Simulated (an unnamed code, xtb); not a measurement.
GFN2-xTB against PBE0-D3(BJ) for C2H9BN (charge -1), multiplicity 1. Each level is taken at its own relaxed geometries (xtb for GFN2-xTB; the unnamed code for the rest; where no basis is named, def2-TZVPD; DFT functionals carry a dispersion term only where D3 is named).

The structure compared is the lowest at PBE0-D3(BJ) among those that both levels reach and that pass the checks made (modes over 15 cm⁻¹, clear bonding, no singlet with degenerate open orbitals and, where defined, T1 under 0.022 for singlets or 0.03 for open shells and <S²> within 0.1 of the pure value). Its geometry at PBE0-D3(BJ):

```xyz
13

N     -0.5027     1.5281     0.4725
C     -1.0992    -0.9997     0.3203
C      1.3409    -0.1740    -0.4619
B     -0.2568     0.2286    -0.3604
H      0.0197     2.3071     0.0815
H     -0.1344     1.4127     1.4151
H     -0.7602    -1.1995     1.3517
H     -2.1736    -0.7779     0.3777
H     -0.9869    -1.9433    -0.2327
H      1.7691    -0.3837     0.5337
H      1.5167    -1.0704    -1.0774
H      1.9450     0.6353    -0.9003
H     -0.6776     0.4366    -1.5198
```
Charge -1, spin multiplicity 1.

```tsv
quantity	GFN2-xTB	PBE0-D3(BJ)	GFN2-xTB − PBE0-D3(BJ)
C[BH2-]CN (C1) above C[BH-](C)N (C1) (kcal/mol)	9.0	21.9	-12.8
[BH3-]N(C)C (Cs) above C[BH-](C)N (C1) (kcal/mol)	-10.9	22.8	-33.8
C[BH2-]NC (C1) above C[BH-](C)N (C1) (kcal/mol)	-3.2	13.8	-17.0
[BH3-]CCN (Cs) above C[BH-](C)N (C1) (kcal/mol)	1.3	24.0	-22.7
CC[BH2-]N (C1) above C[BH-](C)N (C1) (kcal/mol)	-1.6	8.8	-10.4
[BH3-][C@H](C)N (C1) above C[BH-](C)N (C1) (kcal/mol)	3.9	24.3	-20.4
mean B–H bond (Å)	1.225	1.251	-0.026
mean C–B bond (Å)	1.657	1.644	+0.012
mean C–H bond (Å)	1.095	1.101	-0.007
mean N–B bond (Å)	1.566	1.563	+0.003
mean N–H bond (Å)	1.018	1.017	+0.001
highest mode (cm⁻¹)	3344	3533	-188
```

Rows whose sign GFN2-xTB reverses: [BH3-]N(C)C (Cs) above C[BH-](C)N (C1); C[BH2-]NC (C1) above C[BH-](C)N (C1); CC[BH2-]N (C1) above C[BH-](C)N (C1).

Energy differences are electronic, without zero-point terms. The ab initio and DFT runs are restricted. Only some starts were tried; other isomers or loose complexes may lie lower. Modes are matched by rank, not by symmetry. 

PBE0-D3(BJ) is itself an approximate functional, so these are differences between two approximations. Differences are taken before rounding.
Bonds are judged by distance (1.2 times the sum of covalent radii, 1.32 for bridging hydrogen, 1.5 where pieces are held stiffly; atoms across a flat four-ring of two O, N, S or halogen bridges, and doubly bridged s-block atoms, are not joined).
